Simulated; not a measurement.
```yaml
crystal:
  periodic: [false, false, false]
  atoms:
    - {symbol: C, position_ang: [-2.295520, -2.772964, -1.981059]}
    - {symbol: C, position_ang: [-1.252195, -2.062015, -0.641523]}
    - {symbol: C, position_ang: [-0.882301, -0.653148, -0.842149]}
    - {symbol: C, position_ang: [0.156435, -0.247072, 0.239662]}
    - {symbol: C, position_ang: [0.288264, 1.167411, -0.196390]}
    - {symbol: C, position_ang: [1.701120, 1.643134, 0.608732]}
    - {symbol: C, position_ang: [1.216639, 1.792599, 1.873363]}
    - {symbol: C, position_ang: [2.400332, 2.474797, 2.731187]}
    - {symbol: N, position_ang: [3.393614, 3.024507, 3.475179]}
    - {symbol: H, position_ang: [-2.228287, -2.452527, -2.885882]}
    - {symbol: H, position_ang: [-2.496875, -3.761451, -1.739248]}
    - {symbol: H, position_ang: [-2.992365, -2.042543, -1.632123]}
    - {symbol: H, position_ang: [-0.311514, -2.593737, -0.873049]}
    - {symbol: H, position_ang: [-1.381096, -2.359100, 0.527688]}
    - {symbol: H, position_ang: [-1.987343, -0.286234, -0.837760]}
    - {symbol: H, position_ang: [-0.614430, -0.642275, -2.304142]}
    - {symbol: H, position_ang: [1.014014, -0.684373, -0.001685]}
    - {symbol: H, position_ang: [-0.015200, -0.394655, 0.989769]}
    - {symbol: H, position_ang: [0.587994, 1.788788, -1.348907]}
    - {symbol: H, position_ang: [-0.440250, 1.933419, -0.203384]}
    - {symbol: H, position_ang: [1.892322, 2.770399, 0.253891]}
    - {symbol: H, position_ang: [2.294944, 1.470735, 0.445494]}
    - {symbol: H, position_ang: [0.362478, 2.127712, 2.393965]}
    - {symbol: H, position_ang: [1.239492, 0.617341, 2.254619]}
basis:
  gaussian: {orbitals: cc-pVTZ-DK, final_grid: {core_spheres: 1, valence_spheres: 1, degree: 5}}
magnetization: {spin_polarized: true, initial_magnetization: 0}
hamiltonian: {xc: {name: wB97M-V}}
output: {forces: true}
```

```sh
$ dft run in.yaml --threads 5 --pin off --events-out ev --progress --plain --max-ram 66560MiB --backend cuda --devices 0, --max-vram 37GiB
```

Output, abridged:

```
Functional definition: wB97M-V
2398 factors; their error is unknown
647 factors; integrals over basis functions are off by at most 9.8e-6 eV
mean field evaluation 1: about -9996.7392 eV, gradient 5.4e1 eV
mean field evaluation 2: about -9996.7040 eV, gradient 5.5e1 eV
mean field evaluation 4: about -10009.3400 eV, gradient 4.2e0 eV
mean field evaluation 8: about -9952.7659 eV, gradient 1.2e1 eV
mean field evaluation 16: about -9953.4236 eV, gradient 6.8e-3 eV
mean field -9953.42363499 eV, -365.7815719130 hartree, gradient 1.8e-5 eV, S^2 0.000000; 1 other end points of the search recorded, 0 dependent functions left out
reference -9953.42393561 eV, -365.7815829604 hartree; 35, 35 occupied and 445, 445 virtual orbitals, 2398 factors
Total energy: -9953.42393561 eV, -365.7815829604 hartree
Relativity: scalar
Atom 0 at    -2.295520    -2.772964    -1.981059 Å, force    -2.765233     1.885877     8.982139 eV/Å
Atom 1 at    -1.252195    -2.062015    -0.641523 Å, force     5.896133     1.577913    -2.109498 eV/Å
Atom 2 at    -0.882301    -0.653148    -0.842149 Å, force    -4.666383    -7.494417     3.419185 eV/Å
Atom 3 at     0.156435    -0.247072     0.239662 Å, force     2.787103    15.011718   -38.840752 eV/Å
Atom 4 at     0.288264     1.167411    -0.196390 Å, force     5.080659    -0.061273     2.464284 eV/Å
Atom 5 at     1.701120     1.643134     0.608732 Å, force   -66.731334    29.093454    19.850847 eV/Å
Atom 6 at     1.216639     1.792599     1.873363 Å, force    11.320183    -3.824749    -0.794607 eV/Å
Atom 7 at     2.400332     2.474797     2.731187 Å, force    14.014173     6.858369    11.030377 eV/Å
Atom 8 at     3.393614     3.024507     3.475179 Å, force   -19.000128    -9.786078   -14.123535 eV/Å
Atom 9 at    -2.228287    -2.452527    -2.885882 Å, force     1.807111    -0.737196    -2.934413 eV/Å
Atom 10 at    -2.496875    -3.761451    -1.739248 Å, force     0.982573     3.689578    -0.890542 eV/Å
Atom 11 at    -2.992365    -2.042543    -1.632123 Å, force     0.560039    -2.730069    -0.828013 eV/Å
Atom 12 at    -0.311514    -2.593737    -0.873049 Å, force    -2.194541     1.357686     0.826006 eV/Å
Atom 13 at    -1.381096    -2.359100     0.527688 Å, force    -0.596697     1.305829    -4.530008 eV/Å
Atom 14 at    -1.987343    -0.286234    -0.837760 Å, force     4.985053     0.410593     0.291987 eV/Å
Atom 15 at    -0.614430    -0.642275    -2.304142 Å, force     0.011384     0.216937     4.388030 eV/Å
Atom 16 at     1.014014    -0.684373    -0.001685 Å, force     1.883108    -0.860266     0.091811 eV/Å
Atom 17 at    -0.015200    -0.394655     0.989769 Å, force   -10.121966    -6.932306    26.055067 eV/Å
Atom 18 at     0.587994     1.788788    -1.348907 Å, force    -0.155461    -3.741926     2.210284 eV/Å
Atom 19 at    -0.440250     1.933419    -0.203384 Å, force     1.801760    -3.331404     2.126253 eV/Å
Atom 20 at     1.892322     2.770399     0.253891 Å, force    -1.497714    -3.546333     1.031774 eV/Å
Atom 21 at     2.294944     1.470735     0.445494 Å, force    55.458518   -22.688322   -15.369199 eV/Å
Atom 22 at     0.362478     2.127712     2.393965 Å, force     0.790253    -0.050825    -1.979621 eV/Å
Atom 23 at     1.239492     0.617341     2.254619 Å, force     0.351408     4.377208    -0.367855 eV/Å
Dipole moment:    -0.748015    -0.404765    -0.346497 e Å
```

Task: Something in this input is off. What?

Result: The integration grid is far too coarse. The calculation finished and met its thresholds. The result belongs to that input, not to the molecule as meant.
